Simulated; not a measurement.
Species: neutral chlorine. Configuration: [He] 2s2 2p5.75 3s2 3p5.25 (fractional occupations, a model configuration). Calculated with a radial shooting solver on a logarithmic mesh with Libxc functionals: scalar-relativistic Kohn-Sham, r2SCAN, spin-unpolarised, spherical densities, finite nucleus; meta-GGA in the generalised Kohn-Sham scheme; Fermi nuclear charge, rms radius 3.3654 fm.

Normalised radial functions P(r) = r R(r), r in bohr:

| r | 2p | 3p |
|---|---|---|
| 0.004805 | 0.0037 | 0.0011 |
| 0.006109 | 0.0059 | 0.0017 |
| 0.007828 | 0.0094 | 0.0027 |
| 0.009951 | 0.0148 | 0.0042 |
| 0.01265 | 0.0233 | 0.0066 |
| 0.01621 | 0.0369 | 0.0105 |
| 0.02061 | 0.0572 | 0.0163 |
| 0.02641 | 0.0893 | 0.0254 |
| 0.03357 | 0.1356 | 0.0386 |
| 0.04302 | 0.2056 | 0.0584 |
| 0.05469 | 0.3016 | 0.0855 |
| 0.06953 | 0.4321 | 0.1222 |
| 0.0891 | 0.6072 | 0.1707 |
| 0.1133 | 0.8135 | 0.2266 |
| 0.1451 | 1.0515 | 0.2879 |
| 0.1845 | 1.2761 | 0.3390 |
| 0.2346 | 1.4507 | 0.3640 |
| 0.3006 | 1.5230 | 0.3387 |
| 0.3821 | 1.4468 | 0.2433 |
| 0.4897 | 1.2137 | 0.0632 |
| 0.6225 | 0.8862 | -0.1736 |
| 0.7913 | 0.5441 | -0.4353 |
| 1.014 | 0.2650 | -0.6638 |
| 1.289 | 0.1048 | -0.7794 |
| 1.652 | 0.0290 | -0.7582 |
| 2.1 | 0.0057 | -0.6252 |
| 2.691 | 0.0007 | -0.4325 |
| 3.421 | 0.0000 | -0.2534 |
| 4.349 | 0.0000 | -0.1214 |
| 5.573 | 0.0000 | -0.0443 |

2p: eigenvalue -200.66 eV, 0 radial nodes, <r> = 0.403 bohr, 90 % of the charge inside 0.667 bohr. 3p: eigenvalue -9.345 eV, 1 radial node at r = 0.525 bohr, <r> = 1.80 bohr, 90 % of the charge inside 2.84 bohr.

Timing: the calculation behind this took 0.06 s of wall time on one thread (processor not recorded).
